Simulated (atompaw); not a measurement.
# americium: PAW (atompaw) pseudisation with PBE, scalar-relativistic reference atom.

americium (Am), PAW, made with atompaw 4.2.0.5 (PBE, scalar-relativistic). Core [Xe] 4f14 5d10 5f6, reference 6s2 6p6 6d1 7s0.5 7p0 (charge +1.5). Waves: 6s (bound): rc 1.90 bohr; 7s (bound): rc 3.00 bohr; 6p (bound): rc 2.15 bohr; 7p (bound, empty): rc 3.00 bohr; 6d (bound): rc 3.00 bohr; 6d channel at -0.2 Ry: rc 3.00 bohr. Local part: vpsmatchnc scheme with l = 3 at 0.5 Ry, radius 1.95 bohr. Core correction: smooth core density matched at 2.45 bohr. Augmentation charge: sinc compensation charge, radius 2.75 bohr; PAW radius 3.00 bohr; waves and projectors: custom polynom gramschmidtortho.

All-electron outer shells of the reference configuration (PBE, scalar-relativistic, ld1.x):

```csv
shell,level (eV),outermost node (bohr),outermost maximum (bohr)
6s,-63.96,0.73,1.26
6p,-35.24,0.83,1.50
5f,-15.88,0.41,0.95
7s,-12.62,1.63,3.11
6d,-11.08,1.00,2.19
7p,-7.87,2.05,4.09
6f,-2.62,1.81,6.74
```

(1) Is a potential produced?

## Answers

(1) No. atompaw 4.2.0.5 stopped with "atompaw: The overlap operator has at least one negative eigenvalue!": the overlap operator built from these waves and projectors is not positive definite.

The atompaw run behind this lasted 8.5 s of wall time on one thread (processor not recorded).
